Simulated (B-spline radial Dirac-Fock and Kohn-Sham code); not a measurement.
## Es³⁺: non-radiative channels of the M4 vacancy

System: Es³⁺, [Rn] 5f10, inside a Watson sphere of charge -3 and radius 1.6 Å (a model of the Madelung potential; inside it an electron's potential energy is raised by 27.0 eV).

These are calculated numbers from a B-spline atomic structure program; the model is one-electron (LDA, Dirac) transition rates at Dirac-Fock energies. Kinetic energies are configuration averages from the vacuum level; the two-hole energies are estimated from single-hole states.

```tsv
transition	kinetic energy (eV)	width (meV)	share (%)
M4-M5O4	67.33	209	4.8
M4-M5O6	216.5	167	3.8
M4-N3N4	2195.9	195	4.4
M4-N4N4	2502.3	185	4.2
M4-N4N5	2565.2	357	8.1
M4-N4N6	2973.5	232	5.3
M4-N4N7	2986.7	270	6.1
M4-N5N6	3033.6	282	6.4
M4-N6N6	3438.5	280	6.4
M4-N6N7	3454.3	798	18.2
```

The listed channels hold 68 % of the non-radiative rate. Summed by principal shells, of 4.39 eV in all: MNN 70.9 %, MNO 17.4 %, MMO 9.7 %, MOO 1.1 %, MNP 0.6 %, MMP 0.2 %.
